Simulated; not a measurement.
One start relaxed at several levels (unnamed code in def2-TZVP; PBE unrestricted, r2SCAN unrestricted, B3LYP (VWN5) unrestricted, PBE0 unrestricted): Si(Me)2, multiplicity 1.

```xyz
9

Si    -0.0194     0.0159     1.2787
C      0.5657     1.3373     0.0444
H      0.0988     2.2721     0.2158
H      0.4308     1.1044    -1.0328
H      1.6920     1.5071     0.1389
C     -0.5939    -1.3487     0.0336
H      0.2435    -1.7962    -0.4291
H     -1.2333    -0.9686    -0.7685
H     -1.1842    -2.1233     0.5191
```
Charge 0, spin multiplicity 1.

Bonds are judged by distance (1.2 times the sum of covalent radii, 1.32 for bridging hydrogen, 1.5 where pieces are held stiffly; atoms across a flat four-ring of two O, N, S or halogen bridges, and doubly bridged s-block atoms, are not joined).

```
level         first stationary point  lowering from it (kcal/mol)        final structure  point group  C–Si bonds (Å)   C–H bonds (Å)  lowest mode (cm⁻¹)  rough cost (core-s, shared machine)
------------  ----------------------  ---------------------------  ---------------------  -----------  --------------  --------------  ------------------  -----------------------------------
PBE                          minimum                          0.0  same bonds, bent, 98°           C2           1.910  1.099 to 1.109                 105                                  100
r2SCAN                       minimum                          0.0  same bonds, bent, 98°           C2           1.897  1.091 to 1.101                 110                                  300
B3LYP (VWN5)                 minimum                          0.0  same bonds, bent, 98°           C2           1.907  1.091 to 1.101                 104                                  300
PBE0                         minimum                          0.0  same bonds, bent, 98°           C2           1.897  1.091 to 1.102                 110                                  300
```

No other multiplicity that converged ends lower.
PBE, B3LYP (VWN5), PBE0: At the end point <S²> = 0.00.
r2SCAN: At the end point <S²> = 0.10.
